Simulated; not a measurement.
Pulling on the Sn1–H2 bond in CH4Sn (SMILES [CH3][SnH]) (multiplicity 1 held, fragments rigid). Energies count from the point at 1.787 Å.
Geometry at that point (charge 0, multiplicity 1):
| atom | x (Å) | y (Å) | z (Å) |
|---|---|---|---|
| Sn | 0.0098 | 0.2505 | 0.2452 |
| H | -0.3459 | 1.4134 | -1.0648 |
| C | -0.0133 | -1.4564 | -1.1581 |
| H | 0.7372 | -1.2942 | -1.9360 |
| H | -0.9867 | -1.5032 | -1.6533 |
| H | 0.1836 | -2.4027 | -0.6567 |

R- and RO- levels are restricted; in cc, def2 and unpolarised 6-31G sets they are followed outwards from rest. Active spaces are followed from a long bond inwards. Levels need not reach the same state.

Cores are frozen in the correlated methods. Filled d and f shells under p-block atoms count as core.

The values were computed with an electronic-structure code.  In def2 rows elements past Kr take small-core potentials, without spin–orbit coupling.

R-PBE/def2-TZVPP gives 85.64 kcal/mol for the energy at R = 5.720 Å.

Question: Where do these levels fall relative to PBE: R-r2SCAN/def2-TZVPP, R-B3LYP/def2-TZVPP, R-wB97X-V/def2-TZVPP, R-MP2/def2-TZVPP, R-CCSD(T)/def2-TZVPP, SC-NEVPT2 on CASSCF(2,2)/def2-TZVPP, FIC-MRCISD+Q on CASSCF(2,2)/def2-TZVPP.

Answer: R-r2SCAN/def2-TZVPP 7.65; R-B3LYP/def2-TZVPP 8.67; R-wB97X-V/def2-TZVPP 38.68; R-MP2/def2-TZVPP 11.81; R-CCSD(T)/def2-TZVPP -42.33; SC-NEVPT2 on CASSCF(2,2)/def2-TZVPP -23.50; FIC-MRCISD+Q on CASSCF(2,2)/def2-TZVPP -19.52 kcal/mol. 4 of 7 lie above PBE; the widest gap is to R-CCSD(T)/def2-TZVPP. With the bond this far stretched, coupled cluster on a closed-shell reference breaks down: R-CCSD(T) falls well below both multireference levels, which is a failure of the method and not the bond's true energy.

Doubts at one or more of the structures used: a restricted determinant that unrestricted orbitals would lower (R-PBE/def2-TZVPP, R-r2SCAN/def2-TZVPP, R-B3LYP/def2-TZVPP, R-wB97X-V/def2-TZVPP, R-MP2/def2-TZVPP, R-CCSD(T)/def2-TZVPP); other coupled-cluster roots lie near (R-CCSD(T)/def2-TZVPP); T1 above 0.05 (R-CCSD(T)/def2-TZVPP).
